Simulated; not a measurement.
Problem. The mean radii <r> (bohr) of the occupied orbitals of an atom or ion are listed with their occupations. Calculated with a radial shooting solver on a logarithmic mesh with Libxc functionals: Dirac Kohn-Sham, BLYP, spin-unpolarised, spherical densities, finite nucleus; Fermi nuclear charge, rms radius of each element as measured or else 0.836 A^(1/3) + 0.57 fm.

orbital  occ.      <r>
1s1/2       2  0.01277
2s1/2       2  0.05126
2p1/2       1  0.04095

Name the element and its charge. Open shells, if any, fill j = l - 1/2 first.

Solution. Z = 96, curium, charge +91: Cm91+ in [He] 2s2 2p1. The 1s radius gives Z: for a bare nucleus <r> = (2 gamma + 1)/(2Z) with gamma = sqrt(1 - (Z/c)^2), 0.01264 bohr for Z = 96, and screening makes it slightly larger (0.01277 here). The occupations add up to 5, and the charge is Z minus that.

Run time: the calculation behind this needed 0.06 s of wall time on one thread (processor not recorded).
